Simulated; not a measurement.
All-electron atom: F+ in [He] 2s2 2p4. Method: Dirac Kohn-Sham, exchange-only LDA, spin-unpolarised, spherical densities, finite nucleus; open shells fill j = l - 1/2 first; Fermi nuclear charge, rms radius 2.8976 fm; computed with a radial shooting solver on a logarithmic mesh with Libxc functionals.

Normalised radial functions P(r) = r R(r) (large component), r in bohr:

```
   r/bohr * 1s1/2, o 3s1/2 (the largest magnitude, 2.13, reaches the edge; | marks zero, & curves that meet)
 0.005566                             o  *
  0.00719                             o   *
 0.009287                             o     *
    0.012                             o      *
   0.0155                             |o       *
  0.02002                             |o         *
  0.02586                             |o           *
   0.0334                             |o              *
  0.04315                             |o                 *
  0.05574                             |o                    *
    0.072                             | o                      *
    0.093                             | o                       *
   0.1201                             |o                         *
   0.1552                             |o                        *
   0.2005                             |o                     *
    0.259                             o                 *
   0.3345                            o|           *
   0.4321                           o |      *
   0.5582                          o  |  *
    0.721                          o  |*
   0.9314                           o *
    1.203                             &
    1.554                             * o
    2.007                             *    o
    2.593                             *     o
     3.35                             *      o
    4.327                             *     o
    5.589                             *   o
     7.22                             * o
    9.327                             *o
    12.05                             &
    15.56                             &
```

1s1/2: eigenvalue -677.45 eV, 0 radial nodes, <r> = 0.177 bohr, 90 % of the charge inside 0.317 bohr. 3s1/2 (empty): eigenvalue -5.803 eV, 2 radial nodes at r = 0.240, 1.24 bohr, <r> = 3.87 bohr, 90 % of the charge inside 5.91 bohr.

The calculation behind this took 0.07 s (wall time) on one thread (processor not recorded).
